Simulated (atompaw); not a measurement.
# Building the PAW (atompaw) potential for Zr (LDA (PW92), scalar-relativistic).

* Element: zirconium
* Generator: atompaw 4.2.0.5
* Type: PAW
* Functional: LDA (PW92)
* Relativity: scalar-relativistic
* Frozen core: [Kr]
* Valence charge: 4
* Reference configuration: 4d2 5s2 5p0
* Partial waves: 5s (bound): rc 3.00 bohr; 5s channel at 1.3 Ry: rc 3.00 bohr; 5p (bound, empty): rc 3.00 bohr; 5p channel at 1.85 Ry: rc 3.00 bohr; 4d (bound): rc 3.00 bohr; 4d channel at 3.3 Ry: rc 3.00 bohr
* Local potential: ultrasoft scheme with l = 3 at 0 Ry, radius 3.00 bohr
* Core correction: smooth core density matched at 1.85 bohr
* Augmentation charge: sinc compensation charge, radius 2.60 bohr; PAW radius 3.00 bohr; waves and projectors: custom rrkj gramschmidtortho

All-electron outer shells of the reference configuration (LDA (PW92), scalar-relativistic, ld1.x):

```json
{"shell": "4s", "level (eV)": "-54.52", "outermost node (bohr)": "0.55", "outermost maximum (bohr)": "1.08"}
{"shell": "4p", "level (eV)": "-32.51", "outermost node (bohr)": "0.56", "outermost maximum (bohr)": "1.17"}
{"shell": "5s", "level (eV)": "-4.59", "outermost node (bohr)": "1.47", "outermost maximum (bohr)": "3.11"}
{"shell": "4d", "level (eV)": "-3.73", "outermost node (bohr)": "0.58", "outermost maximum (bohr)": "1.61"}
{"shell": "5p", "level (eV)": "-1.55", "outermost node (bohr)": "1.70", "outermost maximum (bohr)": "4.15"}
```

(1) Estimate the cutoffs (Ry, on a coarse ladder) from which the occupation-weighted sum of valence levels, in a spherical-Bessel basis at the reference potential, stays within 10 and 1 mRy of its value at 400 Ry.

(2) What does a ghost test show?

(3) Is the overlap operator S = 1 + Σ q|β⟩⟨β| positive definite (Bessel basis up to 400 Ry)?

(4) Which valence shell sets the plane-wave cutoff?

Answers

(1) 10 Ry and 12 Ry.

(2) No extra level below or beside the all-electron valence levels (s, p, d, f tested).

(3) Yes: its lowest eigenvalue is 0.55 (s channel).

(4) 4d: its level needs 12 Ry to come within 1 mRy, against 6 Ry for 5s.

Timing: the atompaw run behind this took 6.5 s (wall time) on one thread (processor not recorded).
